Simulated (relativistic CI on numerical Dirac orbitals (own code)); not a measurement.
## Sensitivity of the levels of Ts⁴⁶⁺ to α and to the nuclear radius

Calculated at this level of theory: Dirac-Coulomb-Breit CI, KLI orbitals optimised for each configuration, derivatives by finite differences, unscaled Slater integrals, QED left out (own radial code, finite nucleus).

Configuration list (outside the closed core [Kr] 4d10 4f14): 5s2.5p6.5d3, 5s2.5p6.5d2.5f, 5s2.5p5.5d4, 5s2.5p6.5d.5f2, 5s2.5p6.5d2.6s, 5s.5p6.5d4, 5s2.5p6.5d.5f.6s, 5s2.5p6.5d2.6p. Levels of other configurations are missing.

With x = (α/α₀)² − 1 an excitation energy changes as ω = ω₀ + qx; K = 2q/ω₀ is the relative enhancement. Terms are leading LS components, so labels can repeat. The field-shift factor is F = δν/δ⟨r²⟩ for the transition from the lowest level.

Lowest level 5s2.5p6.5d3 2D_3/2.

| Level | ω₀ (cm⁻¹) | q (cm⁻¹) | F (GHz/fm²) |
| --- | --- | --- | --- |
| 5s2.5p6.5d3 4F_5/2 | 401001 | 435600 | 248 |
| 5s2.5p6.5d3 4P_3/2 | 415823 | 434100 | 249 |
| 5s2.5p6.5d3 4P_1/2 | 432362 | 434500 | 251 |
| 5s2.5p6.5d3 2H_9/2 | 434878 | 433500 | 254 |
| 5s2.5p6.5d3 2G_7/2 | 434989 | 436400 | 251 |
| 5s2.5p6.5d3 2D_5/2 | 504090 | 440600 | 258 |
| 5s2.5p6.5d3 4F_7/2 | 827799 | 870100 | 501 |
| 5s2.5p6.5d3 4F_9/2 | 845727 | 871400 | 506 |
| 5s2.5p6.5d3 4P_3/2 | 853912 | 871500 | 499 |
| 5s2.5p6.5d3 2P_1/2 | 863202 | 870700 | 510 |
| 5s2.5p6.5d3 4P_5/2 | 864438 | 870100 | 492 |
| 5s2.5p6.5d3 2H_11/2 | 875575 | 869900 | 512 |
| 5s2.5p6.5d3 2F_5/2 | 896327 | 874200 | 502 |

At this charge energies of transitions that change n are usually good to better than 1 %, and those within a shell (Δn = 0) to a few per cent.

(1) Which transition from the lowest level has the largest |K|?

## Answers

(1) 5s2.5p6.5d3 4F_5/2 at 401001 cm⁻¹, K = 2.17.
